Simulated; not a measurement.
Reactions of `C[SiH](N)[SiH](N)F`.

Gas-phase electronic energies from the program, PBE0-D4/def2-TZVP geometries. CCSD(T)/CBS adds triple-zeta CCSD(T) − MP2 to the extrapolated MP2 energy (def2 sets, frozen cores). This one scheme is used for every species. Functionals use def2-TZVPP. Elements past krypton have def2 core potentials. For Br, Se, Te outer-core shells are correlated without core-valence functions, which leaves a few kJ/mol of doubt a bond. Scalar relativity is left out up to krypton. One conformer a species, not always the lowest.

| reaction | MP2/CBS(def2) (eV) | ωB97M-V (eV) | B2PLYP (eV) | ωB97X-V (eV) | CCSD(T)/CBS(def2) (eV) |
| --- | --- | --- | --- | --- | --- |
| `C[Si@H](N)[Si@@H](N)F` + `N[SiH](N)O` → `N[Si@H](O)N[Si@@H](N)F` + `C[SiH2]N` | -1.11 | -1.08 | -1.06 | -1.01 | -1.05 |
| `C[Si@H](N)[Si@@H](N)F` + `N[SiH](O)O` → `N[Si@H](F)O[Si@@H](N)O` + `C[SiH2]N` | -1.62 | -1.59 | -1.61 | -1.53 | -1.58 |
| `C[Si@H](N)[Si@@H](N)F` + HCl → `C[SiH](N)Cl` + `N[SiH2]F` | -1.50 | -1.44 | -1.45 | -1.37 | -1.40 |
| `C[Si@H](N)[Si@@H](N)F` + `N[SiH](O)S` → `N[Si@H](F)S[Si@@H](N)O` + `C[SiH2]N` | -1.10 | -1.01 | -0.98 | -0.94 | -0.99 |
| `C[Si@H](N)[Si@@H](N)F` + H₂Te → `C[SiH](N)[TeH]` + `N[SiH2]F` | -1.05 | -0.84 | -0.86 | -0.78 | -0.89 |
| `C[Si@H](N)[Si@@H](N)F` + HBr → `C[SiH](N)Br` + `N[SiH2]F` | -1.50 | -1.39 | -1.40 | -1.32 | -1.38 |
| `C[Si@H](N)[Si@@H](N)F` + H₂ → `N[SiH2]F` + `C[SiH2]N` | -0.34 | -0.36 | -0.43 | -0.33 | -0.34 |
| `C[Si@H](N)[Si@@H](N)F` + H₂Se → `C[SiH](N)[SeH]` + `N[SiH2]F` | -1.05 | -0.91 | -0.93 | -0.85 | -0.93 |

Largest T1 diagnostic: 0.012, for `N[Si@H](F)S[Si@@H](N)O`.

Wall-clock times of runs on species here (2 to 15 atoms): PBE0-D4/def2-TZVPP single point (18 runs), 0.05 to 9 s each on 2 to 4 threads, plus one NVIDIA H100 GPU for 4 of the runs; PBE0-D4/def2-TZVP vibrational analysis (12 runs), 0.15 s to 2.7 min each on 2 to 4 threads, plus one NVIDIA H100 GPU for one of the runs. They ran on various AMD EPYC and Arm Neoverse processors (where recorded). Some hosts and some GPUs were shared, and the program was a development build.
